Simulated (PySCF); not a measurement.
[PySCF 2.14: coordinates at the GFN2-xTB level; σ from GIAO-PBE0/pcSseg-1; no relativistic terms; averaged over atoms made equivalent by symmetry, fast rotation or ring inversion; one computed conformer; no solvent]

Referencing at the same level of theory: 1H (31.72 ppm), 13C (186.93 ppm) against TMS. Shifts are as computed. Against solution values, carbons near 30 ppm lie about +3 ppm off and those near 130 ppm about +5 ppm. Of 1211 compounds with measured shifts, 218 miss one by over three times the rms of a fit or turn the order of signals round; such compounds aren't used in these exercises.

**Question.** Order these molecules by the shift of their most deshielded carbon-bound hydrogen, lowest δ first.
A. C=C(C)[SiH3]
B. CCc1ncnc(C)n1
C. C#Cc1pc(C)oc1C=O
D. FC(F)(F)C(F)(F)C1=CCC=C1

**Answer.** A (6.07 ppm, hydrogen on a terminal =CH2 carbon), D (7.23 ppm, hydrogen on an alkene CH), B (9.17 ppm, hydrogen on an aromatic CH between two ring heteroatoms), C (10.04 ppm, hydrogen on an aldehyde carbonyl carbon).

**Question.** Order these molecules by the shift of their most deshielded carbon, lowest δ first.
A. FC(F)(F)C(F)(F)C1=CCC=C1
B. CCc1ncnc(C)n1
C. C#Cc1pc(C)oc1C=O

**Answer.** A (146.7 ppm, alkene CH), B (187.7 ppm, substituted aromatic carbon next to a ring nitrogen), C (212.0 ppm, substituted aromatic carbon next to the ring oxygen).

**Question.** How many 13C and 1H signals does each give (equivalence by symmetry and fast rotation, but not about amide C–N or C=N bonds)? `C=C(C)[SiH3]`, `FC(F)(F)C(F)(F)C1=CCC=C1`, `CCc1ncnc(C)n1`, `C#Cc1pc(C)oc1C=O`

**Answer.** C=C(C)[SiH3]: 3 C, 4 H; FC(F)(F)C(F)(F)C1=CCC=C1: 7 C, 4 H; CCc1ncnc(C)n1: 6 C, 4 H; C#Cc1pc(C)oc1C=O: 7 C, 3 H.

Time and hardware: 4 timed runs behind this (PBE0/pcSseg-1 NMR shielding; inputs of 12 to 18 atoms) took 7.8 to 60 s of wall time each, on one thread of Arm Neoverse N1 or Arm Neoverse V2 (where recorded). Some hosts were shared, so the times are rough.
